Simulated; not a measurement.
The numbers below are computed, except where a source is named.
Species: Hs. Configuration: [Rn] 5f14 6d5 7s2 7p1 (not the ground configuration).

Level of theory: Dirac Kohn-Sham, PBE, spin-unpolarised, spherical densities, point nucleus; open shells are shared between the two j in proportion to 2j + 1 (a radial shooting solver on a logarithmic mesh with Libxc functionals).

Energy parts (eV):
part                       energy
total                 -1169129.43
kinetic                1633067.78
electron-nucleus      -3205609.41
Hartree                 421222.55
exchange-correlation    -17810.34

Orbitals (lengths in bohr, moments of r in powers of bohr):
orbital,occ.,eigenvalue (eV),<r^2>,<r^4>,<1/r>
1s1/2,2,-174500.2,0.0001581,7.715e-08,173.9
2s1/2,2,-34835.00,0.002267,9.520e-06,45.85
2p1/2,2,-33705.71,0.001494,5.138e-06,45.50
2p3/2,4,-24838.67,0.002648,0.00001386,27.52
3s1/2,2,-9227.689,0.01492,0.0003421,16.13
3p1/2,2,-8725.820,0.01317,0.0002817,15.95
3p3/2,4,-6598.716,0.01917,0.0005764,11.16
3d3/2,4,-5879.010,0.01409,0.0003497,11.06
3d5/2,6,-5500.919,0.01562,0.0004210,10.30
4s1/2,2,-2576.735,0.06739,0.006498,6.859
4p1/2,2,-2342.857,0.06600,0.006379,6.716
4p3/2,4,-1745.922,0.09056,0.01186,5.085
4d3/2,4,-1399.926,0.08660,0.01141,4.917
4d5/2,6,-1300.367,0.09371,0.01330,4.647
4f5/2,6,-845.2487,0.08152,0.01129,4.427
4f7/2,8,-816.4279,0.08468,0.01213,4.326
5s1/2,2,-641.0756,0.2653,0.09789,3.143
5p1/2,2,-540.7972,0.2787,0.1097,3.018
5p3/2,4,-375.4476,0.3810,0.2051,2.387
5d3/2,4,-234.5079,0.4397,0.2855,2.177
5d5/2,6,-210.7747,0.4779,0.3378,2.065
5f5/2,6,-48.3325,0.7392,0.9658,1.649
5f7/2,8,-43.8454,0.7791,1.083,1.604
6s1/2,2,-108.2791,1.170,1.937,1.356
6p1/2,2,-74.9135,1.383,2.781,1.232
6p3/2,4,-44.1446,2.074,6.380,0.9602
6d3/2,2,-9.1260,4.254,32.57,0.6788
6d5/2,3,-7.0414,5.029,47.00,0.6253
7s1/2,2,-9.7801,8.060,100.8,0.4786
7p1/2,0.333333,-3.8756,13.88,332.8,0.3673
7p3/2,0.666667,-1.7893,26.91,1309,0.2632

The highest occupied level is 7p3/2 at -1.789 eV. The density falls to 0.001 e/bohr^3 at r = 4.88 bohr.

Time and hardware: the calculation behind this took 0.18 s (wall time) on one thread (processor not recorded).
